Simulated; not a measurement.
Program: an electronic-structure code. Geometries: PBE0-D4/def2-TZVP. ΔE: electronic, gas phase. CCSD(T)/CBS adds triple-zeta CCSD(T) − MP2 to the extrapolated MP2 energy (def2 sets, frozen cores). This one scheme is used for every species. Functionals use def2-TZVPP. B3LYP here is the variant with VWN-RPA as its local correlation; programs differ in this. Each species was taken in one conformer, which may not be the lowest.

Consider the ligand exchange at the Si–S bond: `C=C(S)S[SiH2]F` + `O=CO` → `O=CO[SiH2]F` + `C=C(S)S`.

(1) Is it downhill or uphill in electronic energy at CCSD(T)/CBS, and by how much? (Best estimate.)

(2) What do these levels give: B3LYP-D4, r2SCAN, PBE0, MP2/def2-TZVPP, SCS-MP2/def2-TZVPP, MP2/CBS(def2)? (An estimate is asked.)

Largest T1 diagnostic among the species: 0.016.

Answers

(1) The calculation gave: Downhill: ΔE = -29.4 kJ/mol.

(2) The calculation gave: B3LYP-D4 -27.7, r2SCAN -27.3, PBE0 -21.8, MP2/def2-TZVPP -29.1, SCS-MP2/def2-TZVPP -35.0, MP2/CBS(def2) -26.0 kJ/mol.

From PBE to PBE0 (25 % exact exchange), in def2-TZVPP and without D4, ΔE moves by −4.0 kJ/mol. In def2-TZVPP, CCSD(T) changes the Hartree–Fock value by +17.0 kJ/mol (the triples alone add +3.7 kJ/mol) and MP2 changes it by +20.5 kJ/mol.

Wall-clock times of runs on species here (5 to 11 atoms): PBE0-D4/def2-TZVPP single point (4 runs), 1.6 to 5.5 s each on 2 to 4 threads; PBE0-D4/def2-TZVP vibrational analysis (3 runs), 51 s to 2 min each on 2 threads. They ran on various AMD EPYC and Arm Neoverse processors. The hosts were shared with other jobs. The program was a development build.
